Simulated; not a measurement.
HF₂O (SMILES F[OH+]F), charge +1, singlet, at a GFN2-xTB geometry; the program with CAM-B3LYP/def2-TZVPD.

The input:
Input:
```yaml
crystal:
  periodic: [false, false, false]
  atoms:
    - {symbol: F, position_ang: [-0.02102198, 1.09099780, -0.29497178]}
    - {symbol: O, position_ang: [0.15918872, 0.00284033, 0.49466221]}
    - {symbol: F, position_ang: [-0.05000597, -1.09574117, -0.27308818]}
    - {symbol: H, position_ang: [-0.63425824, 0.01996772, 1.15524200]}
basis:
  gaussian:
    orbitals: def2-TZVPD
hamiltonian:
  xc: cam_b3lyp
total_charge: 1
```

What the program printed (banner, timings and long lists left out):

```
Functional definition: CAM-B3LYP
629 factors; their error is unknown
198 factors; integrals over basis functions are off by at most 3.0e-5 eV
mean field evaluation 1: about -7476.2977 eV, gradient 5.5e1 eV
mean field evaluation 2: about -7473.7293 eV, gradient 7.2e1 eV
mean field evaluation 4: about -7480.2314 eV, gradient 2.4e0 eV
mean field evaluation 8: about -7480.2462 eV, gradient 3.6e-2 eV
mean field evaluation 16: about -7480.2462 eV, gradient 2.0e-5 eV
mean field -7480.24620539 eV, -274.8939777549 hartree, gradient 1.7e-5 eV, S^2 0.000000; 0 other end points of the search recorded, 0 dependent functions left out
reference -7480.24629063 eV, -274.8939808874 hartree; 13, 13 occupied and 116, 116 virtual orbitals, 629 factors
Total energy: -7480.24629063 eV, -274.8939808874 hartree
```
